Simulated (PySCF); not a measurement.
Constitutional and geometric isomers with formula C3H7N. Isolated molecules, 0 K electronic values unless said otherwise. One relaxed conformer stands for each flexible species; it need not be the lowest. Strings in code marks are SMILES.

The HOMO–LUMO gap from two functionals at the same geometries (PBE0-D4/def2-TZVP), both in PySCF: PBE-D3(BJ)/def2-TZVP and B3LYP-D3(BJ)/def2-TZVP. B3LYP has the VWN-RPA correlation part, as in Gaussian. 

```csv
species,PBE-D3(BJ)/def2-TZVP (eV),B3LYP-D3(BJ)/def2-TZVP (eV)
`NC1CC1`,5.93,7.62
`C=NCC` (C–N–C–C torsion 122°),4.43,6.55
`C/C=N\C`,4.34,6.44
`C=CNC` (C–C–N–C torsion 152°),4.60,6.25
`C(=C\N)/C`,4.77,6.36
`C/C=C\N`,4.80,6.21
```

Over these rows, drawn at random from the members with no instability flagged (it was tested for open shells, ions and some series alone), PBE minus B3LYP-D3(BJ): mean -1.76 eV, from -2.12 eV to -1.42 eV.
